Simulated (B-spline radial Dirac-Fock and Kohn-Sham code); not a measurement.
## Magnetic form factor of the 5d shell of Db²⁸⁺

System: dubnium as Db²⁸⁺ in the configuration [Xe] 4f14 5d9 (predicted ground configuration).

Input file task.json (cfg lists n, l and occupation; rrms is the nuclear radius in fm):

```json
{"items": [{
  "Z": 105,
  "q": 28,
  "cfg": [[1, 0, 2], [2, 0, 2], [2, 1, 6], [3, 0, 2], [3, 1, 6], [3, 2, 10], [4, 0, 2], [4, 1, 6], [4, 2, 10], [4, 3, 14], [5, 0, 2], [5, 1, 6], [5, 2, 9]],
  "A": 268,
  "rrms": 5.9599,
  "do": ["scatter"],
  "s": [0.0, 0.03, 0.04, 0.05, 0.07, 0.09, 0.12, 0.15, 0.2, 0.26, 0.33, 0.43, 0.56, 0.72, 0.93, 1.21, 1.57, 2.03, 2.63, 3.41, 4.42, 5.74, 7.43],
  "pz": [0, 0.1, 0.2, 0.3, 0.4, 0.5, 0.6, 0.8, 1.0, 1.2, 1.4, 1.6, 1.8, 2.0, 2.5, 3.0, 4.0, 5.0, 7.0, 10.0, 15.0, 20.0, 30.0, 40.0, 60.0, 100.0],
  "hv_scatter": [1000, 2000, 5000, 17479.3, 20000, 30000, 50000, 500000]
}]}
```

Command: `python xray_run.py task.json out`

These are calculated numbers from a B-spline atomic structure program; the model is configuration-average Dirac-Fock orbitals. ⟨j_K⟩ is the integral of the 5d radial density with the spherical Bessel function j_K(4πsr), s = sin θ/λ.

```
s (Å⁻¹)     ⟨j0⟩    ⟨j2⟩    ⟨j4⟩
      0   1.0000  0.0000  0.0000
   0.03   0.9972  0.0011  0.0000
   0.04   0.9951  0.0020  0.0000
   0.05   0.9923  0.0031  0.0000
   0.07   0.9850  0.0060  0.0000
   0.09   0.9752  0.0099  0.0000
   0.12   0.9563  0.0173  0.0001
   0.15   0.9325  0.0267  0.0002
    0.2   0.8826  0.0459  0.0008
   0.26   0.8085  0.0737  0.0021
   0.33   0.7072  0.1100  0.0051
   0.43   0.5475  0.1623  0.0132
   0.56   0.3425  0.2166  0.0313
   0.72   0.1390  0.2439  0.0636
   0.93  -0.0047  0.2088  0.1083
   1.21  -0.0212  0.1000  0.1352
   1.57   0.0414  0.0022  0.0973
```

Radial moments of the shell: ⟨r²⟩ = 0.4191, ⟨r⁴⟩ = 0.2451, ⟨r⁶⟩ = 0.1834 in powers of bohr.
